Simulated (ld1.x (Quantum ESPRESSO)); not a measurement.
Ra: ultrasoft pseudisation with LDA (PZ), scalar-relativistic reference atom.

ld1.x (Quantum ESPRESSO) 7.5 input, shortened:

```
&input
   title='Ra', zed=88., rel=1, dft='PZ', iswitch=3,
   config='[Rn] 6d0 7s1.5 7p0'
 /
 &inputp
   pseudotype=3, tm=.true., lloc=-1, rcloc=3.45,
   nlcc=.true., new_core_ps=.true.,
   which_augfun='PSQ', rmatch_augfun=2.05
 /
6
6S  1  0   2.00   0.00  2.80  3.45  0.0
7S  2  0   1.50   0.00  2.80  3.45  0.0
6P  2  1   6.00   0.00  2.75  3.00  0.0
7P  3  1   0.00   0.00  2.75  3.00  0.0
6D  3  2   0.00   0.00  2.60  3.25  0.0
6D  3  2   0.00   0.30  2.60  3.25  0.0
 &test
   configts(1)='6s2 6p6 6d0 7s1.5 7p0'
 /
```

All-electron outer shells of the reference configuration (LDA (PZ), scalar-relativistic, ld1.x):

```tsv
shell	level (eV)	outermost node (bohr)	outermost maximum (bohr)
5d	-72.01	0.46	0.88
6s	-37.93	0.86	1.51
6p	-19.42	0.98	1.84
7s	-5.62	1.99	3.90
6d	-3.78	1.22	2.92
7p	-2.84	2.53	5.33
```

(1) Does this generation succeed?

## Answers

(1) No. ld1.x (Quantum ESPRESSO) 7.5 stopped with "chargeps: negative rho": the spherical valence density built from the smooth waves and the augmentation charge turned negative at some radius.

The run behind this lasted 0.17 s of wall time on one thread (processor not recorded).
